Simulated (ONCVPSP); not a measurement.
Varying the ONCV potential for Th

Base potential:

| Quantity | Value |
| --- | --- |
| Element | Th (Z = 90) |
| Generator | ONCVPSP 4.0.1 |
| Type | optimised norm-conserving Vanderbilt (ONCV) |
| Functional | PBE |
| Relativity | scalar-relativistic |
| Frozen core | [Xe] 4f14 5d10 |
| Valence charge | 12 |
| Reference configuration | 6s2 6p6 6d2 7s2 |
| Partial waves | 6s+7s: rc 2.95 bohr, ncon 3, nbas 8, qcut 3.9 1/bohr, 2 projectors; 6p: rc 2.40 bohr, ncon 4, nbas 8, qcut 6.2 1/bohr, 2 projectors, debl 2.9 Ha; 6d: rc 4.00 bohr, ncon 3, nbas 7, qcut 3.5 1/bohr, 2 projectors, debl 2.1 Ha; f scattering state at 0.26 Ha: rc 4.00 bohr, ncon 5, nbas 8, qcut 2.9 1/bohr, 1 projector |
| Local potential | polynomial inside 2.35 bohr (lpopt 2, dvloc0 0 Ha) |
| Core correction | Teter function, fcfact 2, rcfact 1.75 |

In the f channel the program set the typed energies aside and used -0.140 Ha.

All-electron outer shells of the reference configuration (PBE, scalar-relativistic, ld1.x):

```json
{"shell": "6s", "level (eV)": "-45.89", "outermost node (bohr)": "0.81", "outermost maximum (bohr)": "1.42"}
{"shell": "6p", "level (eV)": "-23.33", "outermost node (bohr)": "0.93", "outermost maximum (bohr)": "1.67"}
{"shell": "7s", "level (eV)": "-4.41", "outermost node (bohr)": "1.82", "outermost maximum (bohr)": "3.53"}
{"shell": "6d", "level (eV)": "-3.08", "outermost node (bohr)": "1.13", "outermost maximum (bohr)": "2.43"}
```

Cutoffs, loose and tight: the cutoffs (Ha) at which the residual kinetic energy of the hardest occupied pseudo-wave falls to 1 and 0.1 mHa per electron. They do not see the model core or the augmentation charge, which bear on the density cutoff. Test errors are all-electron minus pseudo excitation energies from the reference, over the configurations 6s2 6p6 6d2 7s1; 6s2 6p6 6d2 7s0; 6s2 6p6 6d1 7s0; 6s2 6p6 6d2 7s1 7p1. A dash means not determined; rows that change the core or the reference have their own tests.

A true bound ghost makes a file unfit for plane-wave use even where its test errors are small: the radial tests pick states by their node count and pass the ghost by.

| change | outcome | cutoff, loose | cutoff, tight | bound ghosts | GHOST(+) flags above zero | largest test error (meV) |
| --- | --- | --- | --- | --- | --- | --- |
| base | generated, projector energies reset by the program | 12 Ha | 14 Ha | d | none | -85 |
| all radii but the core radius scaled by about 0.88 (s 2.60, p 2.12, d 3.52, f 3.52 bohr); local potential polynomial inside 2.08 bohr (lpopt 2, dvloc0 0 Ha) | generated, projector energies reset by the program | 13 Ha | 16 Ha | none | s | -89 |
| all radii but the core radius scaled by about 0.94 (s 2.78, p 2.26, d 3.76, f 3.76 bohr); local potential polynomial inside 2.22 bohr (lpopt 2, dvloc0 0 Ha) | generated, projector energies reset by the program | 13 Ha | 15 Ha | none | none | -86 |
| all radii but the core radius scaled by about 1.08 (s 3.18, p 2.58, d 4.32, f 4.32 bohr); local potential polynomial inside 2.54 bohr (lpopt 2, dvloc0 0 Ha) | generated, projector energies reset by the program | 11 Ha | 13 Ha | none | none | -78 |
| all radii but the core radius scaled by about 1.14 (s 3.36, p 2.74, d 4.56, f 4.56 bohr); local potential polynomial inside 2.68 bohr (lpopt 2, dvloc0 0 Ha) | generated, projector energies reset by the program | 9.8 Ha | 12 Ha | none | d | -136 |
| all radii but the core radius scaled by about 1.23 (s 3.64, p 2.96, d 4.94, f 4.94 bohr); local potential polynomial inside 2.90 bohr (lpopt 2, dvloc0 0 Ha) | generated, projector energies reset by the program | 9.1 Ha | 12 Ha | none | p | -61 |
| all radii but the core radius scaled by about 1.31 (s 3.86, p 3.14, d 5.22, f 5.22 bohr); local potential polynomial inside 3.06 bohr (lpopt 2, dvloc0 0 Ha) | generated, projector energies reset by the program | 9.5 Ha | 12 Ha | none | p | +59 |

Problem. What comes out with this change to the base: all radii but the core radius scaled by about 0.77 (s 2.28, p 1.86, d 3.10, f 3.10 bohr); local potential polynomial inside 1.82 bohr (lpopt 2, dvloc0 0 Ha)?

Solution. outcome: failed: ERROR pspot: first pseudo wave function has node, program will stop. Cause: the optimised pseudo-wave of the first projector has a node, so the radial equation cannot be inverted for a potential.

Reading the sweep of the scale of all radii but the core radius (base = 1) (base included, trends over the rows without a ghost): The loose cutoff is not monotonic: lowest 9.1 Ha at 1.23, highest 13 Ha at 0.88. The median size of the test errors (rows with all tests solved) is not monotonic: lowest 29.1 meV at 0.88, highest 67.7 meV at 1.14. Bound ghosts are found at 1. The generation fails at 0.77.

Run times: 8 timed runs behind this (1 unconverged or failed) lasted 0.6 to 8.6 s of wall time each (median 6.3 s), on one thread (processor not recorded).
